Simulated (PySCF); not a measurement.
Two species compared at the same levels of theory.

First species: C2H7NOSi.
Bonds: C1–C2 (double), C2–O3, O3–Si4, Si4–N5. Hydrogens: H6, H7 on C1; H8 on C2; H9, H10 on Si4; H11, H12 on N5.

Second species: C5H7FSi2.
SMILES with atom numbers: `[CH:1]#[C:2][SiH2:3][SiH2:4][C:5]#[C:6][CH2:7][F:8]` (hydrogens: H9 on C1; H10, H11 on Si3; H12, H13 on Si4; H14, H15 on C7)

Structure used (GFN2-xTB), in Å, numbered top down from 1:
```xyz
15
C5H7FSi2 angstrom
C      4.6201    0.7434    0.1017
C      3.4313    0.8489    0.2505
Si     1.5961    0.9813    0.4615
Si     0.6068   -0.8118   -0.6234
C     -1.2298   -0.6859   -0.4191
C     -2.4233   -0.5953   -0.2809
C     -3.8544   -0.4544   -0.0943
F     -4.1584    0.6688    0.6474
H      5.6616    0.6576   -0.0259
H      1.3515    1.0022    1.9105
H      1.2152    2.2879   -0.0929
H      0.8353   -0.8479   -2.0751
H      0.9688   -2.1288   -0.0806
H     -4.3637   -0.3432   -1.0601
H     -4.2616   -1.3146    0.4523
```

Levels: CAM-B3LYP/def2-SVPD for dipole moment, HOMO energy, LUMO energy, HOMO–LUMO gap, static isotropic polarisability and electronic spatial extent ⟨r²⟩ about the centre of nuclear charge; TDDFT CAM-B3LYP/def2-SVPD for lowest singlet excitation; TDA CAM-B3LYP/def2-SVPD for lowest triplet excitation (Tamm–Dancoff); GFN2-xTB for rotational constant A and rotational constant C. Geometries: GFN2-xTB. Each species is one conformer at its optimised geometry, gas phase, non-relativistic unless stated. Electronic properties by PySCF.

Dipoles, sizes and rotational constants follow the conformer. The torsions of the flexible species, by atom-mapped SMILES:
- `[CH2:1]=[CH:2][O:3][SiH2:4][NH2:5]`: C1–C2–O3–Si4 2°, C2–O3–Si4–N5 -58°, H–N5–Si4–O3 -178°, H–N5–Si4–O3 -40°
- `[CH:1]#[C:2][SiH2:3][SiH2:4][C:5]#[C:6][CH2:7][F:8]`: C2–Si3–Si4–C5 180°

(1) Which of the two has the higher HOMO–LUMO gap, and by how much?

(2) Which has the higher rotational constant C?

(3) Which of the two has the higher LUMO energy, and by how much?

(4) Which of the two has the higher ⟨r²⟩, and by how much?

(5) Which of the two has the higher rotational constant A, and by how much?

(6) Which of the two has the higher T1 energy, and by how much?

(7) Which has the higher dipole moment?

(8) Which has the higher S1 energy?

Results:

(1) The second: 9.53 eV against 9.35 eV, a difference of 0.18 eV.

(2) The first: 2.251 GHz against 0.397 GHz, a difference of 1.854 GHz.

(3) The first: 1.07 eV against 0.32 eV, a difference of 0.75 eV.

(4) The second: 2564 bohr² against 587 bohr², a difference of 1977 bohr².

(5) The first: 7.341 GHz against 4.226 GHz, a difference of 3.115 GHz.

(6) The second: 4.89 eV against 4.39 eV, a difference of 0.50 eV.

(7) The second: 1.74 D against 1.40 D, a difference of 0.34 D.

(8) The first: 6.57 eV against 5.62 eV, a difference of 0.95 eV.

On the first: In wavenumbers S1 is 53000 cm⁻¹ (1 eV = 8065.54 cm⁻¹). The polarisability is 9.05 Å³ as a volume (1 au = 0.148185 Å³), or 1.27 au for each of the 48 electrons.

On the second: The principal polarisabilities are 82.3, 96.5 and 167.0 au; their mean is the isotropic value. The vertical singlet–triplet gap S1 − T1 is 0.73 eV (TDDFT singlet less Tamm–Dancoff triplet; S1: HOMO−1→LUMO, weight 0.81; T1: HOMO→LUMO, weight 0.39, beside HOMO−3→LUMO, weight 0.20).

Cost: of two timed runs behind this (TDDFT CAM-B3LYP/def2-SVPD; inputs of 12 to 15 atoms), the shorter needed 17 s of wall time and the longer 1.8 min, on one thread of AMD EPYC 7B13 or Arm Neoverse N1. The hosts were shared, so the times are rough.
